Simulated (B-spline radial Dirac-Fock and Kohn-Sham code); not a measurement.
**Compton profile of Ds³⁹⁺**

System: darmstadtium as Ds³⁹⁺, configuration [Xe] 4f14 5d3 (predicted ground configuration).

Input file task.json (cfg lists n, l and occupation; rrms is the nuclear radius in fm):

```json
{"items": [{
  "Z": 110,
  "q": 39,
  "cfg": [[1, 0, 2], [2, 0, 2], [2, 1, 6], [3, 0, 2], [3, 1, 6], [3, 2, 10], [4, 0, 2], [4, 1, 6], [4, 2, 10], [4, 3, 14], [5, 0, 2], [5, 1, 6], [5, 2, 3]],
  "A": 282,
  "rrms": 6.0522,
  "do": ["scatter"],
  "s": [0.0, 0.06, 0.07, 0.08, 0.1, 0.12, 0.14, 0.17, 0.2, 0.24, 0.29, 0.35, 0.42, 0.51, 0.61, 0.73, 0.87, 1.05, 1.26, 1.51, 1.81, 2.18, 2.61],
  "pz": [0, 0.1, 0.2, 0.3, 0.4, 0.5, 0.6, 0.8, 1.0, 1.2, 1.4, 1.6, 1.8, 2.0, 2.5, 3.0, 4.0, 5.0, 7.0, 10.0, 15.0, 20.0, 30.0, 40.0, 60.0, 100.0],
  "hv_scatter": [1000, 5000, 8047.8, 10000, 30000, 100000, 500000, 1000000]
}]}
```

Launch: `python xray_run.py task.json out`

The computed values come from an atomic code on a B-spline grid: the impulse approximation on Dirac-Fock orbitals of the configuration average with a finite nucleus. pz is in atomic units of momentum; subshell profiles are per electron, for a selection of subshells; open shells are spread over both j values by their weights.

```
 pz   J total  J 1s1/2   J 4s1/2   J 4d3/2   J 5d5/2
  0     3.155  0.00540    0.0834    0.0436    0.0836
0.4     3.147  0.00540    0.0829    0.0436    0.0836
0.5     3.143  0.00540    0.0826    0.0436    0.0836
0.6     3.138  0.00540    0.0822    0.0436    0.0836
0.8     3.125  0.00540    0.0813    0.0436    0.0836
  1     3.109  0.00540    0.0802    0.0436    0.0836
1.2     3.088  0.00540    0.0789    0.0436    0.0836
1.4     3.063  0.00539    0.0773    0.0435    0.0835
1.6     3.033  0.00539    0.0755    0.0435    0.0834
1.8     2.999  0.00539    0.0736    0.0435    0.0832
  2     2.961  0.00539    0.0714    0.0435    0.0828
2.5     2.848  0.00539    0.0655    0.0435    0.0811
  3     2.713  0.00539    0.0590    0.0434    0.0775
  4     2.413  0.00538    0.0454    0.0430    0.0639
  5     2.131  0.00537    0.0329    0.0419    0.0442
  7     1.720  0.00535    0.0161    0.0364    0.0139
 10     1.255  0.00531   0.00951    0.0222   0.00720
 15    0.6843  0.00521   0.00769   0.00529   0.00294
 20    0.4073  0.00507   0.00292   0.00211  0.000732
 30    0.1726  0.00470  0.000935   0.00167  0.000536
 40   0.08684  0.00425  0.000677  0.000741  0.000228
 60   0.02996  0.00328  9.26e-05  0.000100  2.62e-05
100  0.007809  0.00175  2.67e-05  3.58e-06    < 1e-6
```

J(0) = 3.155. The 5p3/2 subshell gives the largest part, 13 %.

Mean momentum ⟨p⟩ by subshell (a.u.): 1s1/2 167, 2s1/2 58.9, 2p1/2 75.1, 2p3/2 51.2, 3s1/2 27.7, 3p1/2 32.9, 3p3/2 25.8, 3d3/2 30.9, 3d5/2 29.3, 4s1/2 15.0, 4p1/2 17.0, 4p3/2 14.2, 4d3/2 16.1, 4d5/2 15.4, 4f5/2 17.3, 4f7/2 17.0, 5s1/2 8.78, 5p1/2 9.58, 5p3/2 8.46, 5d3/2 9.21, 5d5/2 8.94.
